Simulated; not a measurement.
Results of a calculation; reference values are marked as such.
Species: the cerium ion Ce+. Configuration: [Xe] 4f1 5d2.

Code: a radial shooting solver on a logarithmic mesh with Libxc functionals. Model: Dirac Kohn-Sham, PBE, spin-unpolarised, spherical densities, finite nucleus; open shells fill j = l - 1/2 first; Fermi nuclear charge, rms radius 4.8771 fm.

Energy parts (Ry):
total: -17729.0986
kinetic: 19019.0176
electron-nucleus: -43166.5080
Hartree: 6838.4260
exchange-correlation: -420.0342

Orbitals (lengths in bohr, moments of r in powers of bohr; <r^-3> diverges for s and p1/2; r(max) is where P^2 peaks):
[
 {"orbital": "1s1/2", "occ.": "2", "eigenvalue (Ry)": "-2957.215", "r(max)": "0.01574", "<1/r>": "63.34", "<r^-3>": "-", "<r^4>": "1.776e-06"},
 {"orbital": "2s1/2", "occ.": "2", "eigenvalue (Ry)": "-473.5234", "r(max)": "0.08922", "<1/r>": "14.93", "<r^-3>": "-", "<r^4>": "0.0002923"},
 {"orbital": "2p1/2", "occ.": "2", "eigenvalue (Ry)": "-447.1058", "r(max)": "0.06798", "<1/r>": "14.91", "<r^-3>": "-", "<r^4>": "0.0001839"},
 {"orbital": "2p3/2", "occ.": "4", "eigenvalue (Ry)": "-414.2819", "r(max)": "0.07324", "<1/r>": "13.51", "<r^-3>": "7087", "<r^4>": "0.0002293"},
 {"orbital": "3s1/2", "occ.": "2", "eigenvalue (Ry)": "-102.1756", "r(max)": "0.2548", "<1/r>": "5.389", "<r^-3>": "-", "<r^4>": "0.01191"},
 {"orbital": "3p1/2", "occ.": "2", "eigenvalue (Ry)": "-90.98483", "r(max)": "0.2416", "<1/r>": "5.302", "<r^-3>": "-", "<r^4>": "0.01109"},
 {"orbital": "3p3/2", "occ.": "4", "eigenvalue (Ry)": "-84.53449", "r(max)": "0.2530", "<1/r>": "4.952", "<r^-3>": "1430", "<r^4>": "0.01311"},
 {"orbital": "3d3/2", "occ.": "4", "eigenvalue (Ry)": "-64.96409", "r(max)": "0.2034", "<1/r>": "4.816", "<r^-3>": "234.4", "<r^4>": "0.01004"},
 {"orbital": "3d5/2", "occ.": "6", "eigenvalue (Ry)": "-63.57904", "r(max)": "0.2066", "<1/r>": "4.728", "<r^-3>": "213.2", "<r^4>": "0.01057"},
 {"orbital": "4s1/2", "occ.": "2", "eigenvalue (Ry)": "-20.88959", "r(max)": "0.5935", "<1/r>": "2.233", "<r^-3>": "-", "<r^4>": "0.3055"},
 {"orbital": "4p1/2", "occ.": "2", "eigenvalue (Ry)": "-16.73253", "r(max)": "0.6028", "<1/r>": "2.129", "<r^-3>": "-", "<r^4>": "0.3585"},
 {"orbital": "4p3/2", "occ.": "4", "eigenvalue (Ry)": "-15.34728", "r(max)": "0.6271", "<1/r>": "2.015", "<r^-3>": "308.2", "<r^4>": "0.4213"},
 {"orbital": "4d3/2", "occ.": "4", "eigenvalue (Ry)": "-8.52149", "r(max)": "0.6480", "<1/r>": "1.797", "<r^-3>": "41.94", "<r^4>": "0.6522"},
 {"orbital": "4d5/2", "occ.": "6", "eigenvalue (Ry)": "-8.27875", "r(max)": "0.6559", "<1/r>": "1.768", "<r^-3>": "37.78", "<r^4>": "0.6870"},
 {"orbital": "4f5/2", "occ.": "1", "eigenvalue (Ry)": "-0.68027", "r(max)": "0.7061", "<1/r>": "1.208", "<r^-3>": "4.272", "<r^4>": "8.165"},
 {"orbital": "4f7/2", "occ.": "0", "eigenvalue (Ry)": "-0.65609", "r(max)": "0.7108", "<1/r>": "1.196", "<r^-3>": "4.150", "<r^4>": "8.714"},
 {"orbital": "5s1/2", "occ.": "2", "eigenvalue (Ry)": "-3.25359", "r(max)": "1.375", "<1/r>": "0.8724", "<r^-3>": "-", "<r^4>": "10.06"},
 {"orbital": "5p1/2", "occ.": "2", "eigenvalue (Ry)": "-2.12953", "r(max)": "1.505", "<1/r>": "0.7678", "<r^-3>": "-", "<r^4>": "17.09"},
 {"orbital": "5p3/2", "occ.": "4", "eigenvalue (Ry)": "-1.93137", "r(max)": "1.573", "<1/r>": "0.7266", "<r^-3>": "43.62", "<r^4>": "20.76"},
 {"orbital": "5d3/2", "occ.": "2", "eigenvalue (Ry)": "-0.53379", "r(max)": "2.162", "<1/r>": "0.4622", "<r^-3>": "2.672", "<r^4>": "167.2"},
 {"orbital": "5d5/2", "occ.": "0", "eigenvalue (Ry)": "-0.51871", "r(max)": "2.201", "<1/r>": "0.4527", "<r^-3>": "2.361", "<r^4>": "181.0"},
 {"orbital": "6s1/2", "occ.": "0", "eigenvalue (Ry)": "-0.55656", "r(max)": "3.620", "<1/r>": "0.3058", "<r^-3>": "-", "<r^4>": "547.3"},
 {"orbital": "6p1/2", "occ.": "0", "eigenvalue (Ry)": "-0.36425", "r(max)": "4.464", "<1/r>": "0.2442", "<r^-3>": "-", "<r^4>": "1301"},
 {"orbital": "6p3/2", "occ.": "0", "eigenvalue (Ry)": "-0.34578", "r(max)": "4.671", "<1/r>": "0.2341", "<r^-3>": "4.115", "<r^4>": "1514"}
]

The highest occupied level is 5d3/2 at -7.263 eV. The configuration is held as typed, so some empty levels lie below it. Summed over all electrons, <r^2> = 59.14 bohr^2, which gives a Langevin (diamagnetic) susceptibility term of -46.8 x 10^-6 cm^3/mol. The electron density at the nucleus is 3.829e+05 e/bohr^3. The density falls to 0.001 e/bohr^3 at r = 4.36 bohr.

The run behind this needed 0.19 s of wall time on one thread (processor not recorded).
